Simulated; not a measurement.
Reactions of C₂H₈AlGa (`[CH3][Al]([CH3])[GaH2]`).

Calculated with an electronic-structure code (gas phase, PBE0-D4/def2-TZVP geometries, no zero-point term in ΔE). CBS: MP2 limit from def2 TZ/QZ plus the TZ coupled-cluster correction, frozen cores. This one scheme is used for every species. Functionals use def2-TZVPP. def2 core potentials past Kr. For Ga, Ge, Se, Te outer-core shells are correlated without core-valence functions, which leaves a few kJ/mol of doubt a bond. Scalar relativity is left out up to krypton. Each species was taken in one conformer, which may not be the lowest. Close contacts that the SMILES don't draw, and that count in the energies: S···Ga 2.77 Å in `[F][GaH][CH2]S`; S···Al 2.52 Å in `[CH3][Al]([CH3])[CH2]S`.

| reaction | CCSD(T)/CBS(def2) (kcal/mol) |
| --- | --- |
| `[CH3][Al]([CH3])[GaH2]` → `[CH3][AlH][CH2][GaH2]` | ? |
| `[CH3][Al]([CH3])[GaH2]` + H₂Te → `[CH3][Al]([CH3])[TeH]` + `[GaH3]` | -26.3 |
| `[CH3][Al]([CH3])[GaH2]` + H₂Se → `[CH3][Al]([CH3])[SeH]` + `[GaH3]` | -26.6 |
| `[CH3][Al]([CH3])[GaH2]` + H₂ → `[CH3][AlH][CH3]` + `[GaH3]` | ? |
| `[CH3][Al]([CH3])[GaH2]` + CH₃OH → `C[O][GaH2]` + `[CH3][AlH][CH3]` | ? |
| `[CH3][Al]([CH3])[GaH2]` + `BN` → `B[NH][Al]([CH3])[CH3]` + `[GaH3]` | -14.8 |
| `[CH3][Al]([CH3])[GaH2]` + `[F][GaH][F]` → `[F][GaH][GaH2]` + `[CH3][Al]([CH3])[F]` | -31.9 |
| `[CH3][Al]([CH3])[GaH2]` + `B1CN1` → `[GaH2][N]1BC1` + `[CH3][AlH][CH3]` | -11.7 |
| `[CH3][Al]([CH3])[GaH2]` + `[F][GaH][CH2]S` → `[CH3][Al]([CH3])[CH2]S` + `[F][GaH][GaH2]` | -9.8 |
| `[CH3][Al]([CH3])[GaH2]` + `C1[CH2][GeH2][CH2]1` → `[CH3][AlH][CH3]` + `[GaH2][CH]1C[CH2][GeH2]1` | 3.8 |

Problem. Fill in the missing values. (Best estimate.)

Solution. The program gave: `[CH3][Al]([CH3])[GaH2]` → `[CH3][AlH][CH2][GaH2]`: +0.9 kcal/mol; `[CH3][Al]([CH3])[GaH2]` + H₂ → `[CH3][AlH][CH3]` + `[GaH3]`: +2.0 kcal/mol; `[CH3][Al]([CH3])[GaH2]` + CH₃OH → `C[O][GaH2]` + `[CH3][AlH][CH3]`: -10.9 kcal/mol.

Largest T1 diagnostic: 0.015, for `C[O][GaH2]`.

Wall times of runs on species here (2 to 14 atoms): PBE0-D4/def2-TZVPP single point (22 runs), 0.05 to 4.9 s each on 2 to 4 threads, plus one NVIDIA H100 GPU for one of the runs; PBE0-D4/def2-TZVP vibrational analysis (20 runs), 0.15 s to 3.8 min each on 2 to 4 threads, plus one NVIDIA H100 GPU for 2 of the runs. They ran on various AMD EPYC, Arm Neoverse and Intel Xeon processors (where recorded). Some hosts and some GPUs were shared with other jobs. The program was a development build.
